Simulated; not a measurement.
A structure relaxed at PBE-D4/def2-SVP, charge 0, singlet:

```xyz
21

C     2.084   -0.920    0.868
C     1.811    1.491    0.696
C    -1.934   -1.476   -0.239
C    -2.220    0.935   -0.388
N     1.541    0.192    0.114
N    -1.385   -0.211   -0.684
Si    0.308   -0.037   -1.112
H     3.189   -0.822    0.990
H     1.891   -1.877    0.342
H     1.652   -1.007    1.896
H     1.418    2.299    0.045
H     1.354    1.623    1.709
H     2.908    1.660    0.813
H    -2.060   -1.535    0.871
H    -1.276   -2.315   -0.546
H    -2.940   -1.658   -0.688
H    -1.773    1.861   -0.803
H    -3.234    0.822   -0.841
H    -2.373    1.097    0.709
H     0.669   -1.327   -1.794
H     0.370    1.203   -1.960
```

Give its formula, name or SMILES and point group.

Si(NMe2)2H2 (C₄H₁₄N₂Si). Point group C2v (tolerance 0.1 Å).

Summarise the bond lengths by kind (pairs closer than 1.2 times the sum of covalent radii, bridged metal pairs left out).

4 × C–N 1.45 Å; 2 × N–Si 1.75 Å; 12 × C–H 1.11 to 1.12 Å; 2 × H–Si 1.50 Å.

Another isomer (singlet) lies 1.49 eV lower at PBE0-D4/def2-TZVP; other spin states weren't run for this one.

Cost: the PBE-D4/def2-SVP relaxation behind this (21 atoms in its input) took 27 s (wall time) on 4 threads of Arm Neoverse V1. Launch command: `dft run in.yaml --threads 4 --pin off --events-out ev --progress --plain --max-ram 4787MiB`. The host was shared, and the program was a development build.
